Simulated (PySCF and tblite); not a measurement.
The numbers below are computed, except where a source is named.
C₉H₉F, numbered as in [F:1][CH2:2][c:3]1[cH:4][cH:5][cH:6][c:7]2[c:8]1[CH2:9][CH2:10]2.

Level: PBE0-D3(BJ)/pcSseg-1//GFN2-xTB, thermal terms from GFN2-xTB, symmetry numbers and mirror pairs counted. Conformers within 2.5 kcal/mol (GFN2-xTB free energy) were kept, 4 at most. Programs: PySCF with density fitting and tblite.

Rotational constants are equilibrium values for the commonest isotopes; dipoles come from the energy level named.

Torsions listed: F1–C2–C3–C4. The 4-ring runs over atoms 7–8–9–10.

```json
{"conformer": "1", "shape": "4-ring flat; 0°", "symmetry": "Cs"}
{"conformer": "2", "shape": "4-ring flat; 180°", "symmetry": "Cs"}
```

Give the rotational constants and dipole components, as needed to look for these species in a jet-cooled rotational spectrum.


| conformer | A (MHz) | B (MHz) | C (MHz) | abs μa (D) | abs μb (D) | abs μc (D) | κ | Ic−Ia−Ib (u Å²) |
| --- | --- | --- | --- | --- | --- | --- | --- | --- |
| 1 | 2317 | 1089 | 752 | 1.74 | 1.25 | 0.00 | -0.57 | -9.6 |
| 2 | 1993 | 1323 | 807 | 0.66 | 0.87 | 0.00 | -0.13 | -9.6 |

Which type of transition is strongest for conformer 1?

a-type, since that component is clearly the largest; the top is asymmetric (κ = -0.57).

The minima are those of GFN2-xTB; planar forms about aryl–S or allylic bonds may be saddles in DFT.

Timing: the calculation behind this (19 atoms in its input) took 65 s (wall time) on one thread of AMD EPYC 7B13. The host was shared with other jobs, which can slow a run.
